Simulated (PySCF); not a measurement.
# Spin-Hamiltonian simulation

Molecule: SMILES CCn1ncc2ccccc21, C$_{9}$H$_{10}$N$_{2}$.

Molfile (atoms numbered from 1):
```
C9H10N2
     RDKit          3D

 21 22  0  0  0  0  0  0  0  0999 V2000
   -2.5726   -0.7324    0.1677 C   0  0  0  0  0  0  0  0  0  0  0  0
   -1.6617   -0.1989   -0.9251 C   0  0  0  0  0  0  0  0  0  0  0  0
   -0.5352    0.5402   -0.4095 N   0  0  0  0  0  0  0  0  0  0  0  0
   -0.6287    1.8632   -0.2199 N   0  0  0  0  0  0  0  0  0  0  0  0
    0.4900    2.2561    0.3500 C   0  0  0  0  0  0  0  0  0  0  0  0
    1.3673    1.1515    0.5654 C   0  0  0  0  0  0  0  0  0  0  0  0
    2.6490    0.9585    1.1097 C   0  0  0  0  0  0  0  0  0  0  0  0
    3.1645   -0.3253    1.1386 C   0  0  0  0  0  0  0  0  0  0  0  0
    2.4276   -1.4207    0.6338 C   0  0  0  0  0  0  0  0  0  0  0  0
    1.1647   -1.2617    0.0891 C   0  0  0  0  0  0  0  0  0  0  0  0
    0.6454    0.0420    0.0594 C   0  0  0  0  0  0  0  0  0  0  0  0
   -2.9600    0.0958    0.7787 H   0  0  0  0  0  0  0  0  0  0  0  0
   -3.4270   -1.2697   -0.2701 H   0  0  0  0  0  0  0  0  0  0  0  0
   -2.0345   -1.4258    0.8315 H   0  0  0  0  0  0  0  0  0  0  0  0
   -1.2723   -1.0173   -1.5513 H   0  0  0  0  0  0  0  0  0  0  0  0
   -2.2051    0.4889   -1.5879 H   0  0  0  0  0  0  0  0  0  0  0  0
    0.6450    3.3082    0.5869 H   0  0  0  0  0  0  0  0  0  0  0  0
    3.2224    1.8021    1.5009 H   0  0  0  0  0  0  0  0  0  0  0  0
    4.1572   -0.5020    1.5582 H   0  0  0  0  0  0  0  0  0  0  0  0
    2.8676   -2.4199    0.6764 H   0  0  0  0  0  0  0  0  0  0  0  0
    0.6021   -2.1146   -0.2955 H   0  0  0  0  0  0  0  0  0  0  0  0
  1  2  1  0
  2  3  1  0
  3  4  1  0
  4  5  2  0
  5  6  1  0
  6  7  2  0
  7  8  1  0
  8  9  2  0
  9 10  1  0
 10 11  2  0
 11  3  1  0
 11  6  1  0
  1 12  1  0
  1 13  1  0
  1 14  1  0
  2 15  1  0
  2 16  1  0
  5 17  1  0
  7 18  1  0
  8 19  1  0
  9 20  1  0
 10 21  1  0
M  END
```

[PySCF 2.14.0 with density-fitted response routines: geometry from PBE0-D3(BJ)/def2-SVP; NMR shieldings at PBE0/pcSseg-1/GIAO; J couplings at B3LYP/pcJ-1 (without the spin–dipole term); gas phase; rapidly exchanging positions averaged; non-relativistic; single conformer]

Chemical shifts δ = σref − σ; 1H against TMS, all at this level.

Shifts (ppm): H12/H13/H14 1.34, H15/H16 4.31.
Couplings (Hz): H12–H13, H12–H14, H13–H14: -14.0; H12–H15, H12–H16, H13–H15, H13–H16, H14–H15, H14–H16: 8.1; H15–H16: -15.9.

The 5-spin Hamiltonian (Zeeman plus full scalar coupling among like nuclei) was diagonalised exactly; lines are Lorentzian, 0.5 Hz wide, and the maxima above 3 % are listed with the tallest set to 100.

(1) Give the 1H peak list of this spin system at 60 MHz.

(2) And at 600 MHz?

(3) Among coupled protons with different shifts, which pair is furthest from first order, and how does the field change that?

Answers

(1) 
```
   Hz    ppm  height
271.2  4.521      13
270.8  4.513      13
262.8  4.379      45
255.2  4.253      34
254.7  4.244      51
247.0  4.117      17
246.5  4.108      17
 88.3  1.472      54
 80.4  1.339     100
 80.1  1.335      97
 72.2  1.203      44
```

(2) 
δ in ppm (height): 4.330 (16), 4.317 (49), 4.303 (50), 4.290 (17), 1.354 (50), 1.340 (100), 1.327 (49)

(3) H12 and H15: Δν/J is about 22.0 at 60 MHz (close to first order) and 220.0 at 600 MHz (close to first order). J in Hz doesn't depend on the field, while Δν in Hz grows in proportion to it.

Unscaled 3J(H,H) at this level run about 10 % above measured values.

Wall-clock times with 21 atoms in the input: PBE0/pcSseg-1 NMR shielding, 33 s; B3LYP/pcJ-1 indirect spin-spin coupling, 86 s. They ran on 2 threads of Intel Xeon Platinum 8488C. This isn't a like-for-like benchmark. The hosts were shared with other jobs, which can slow a run.
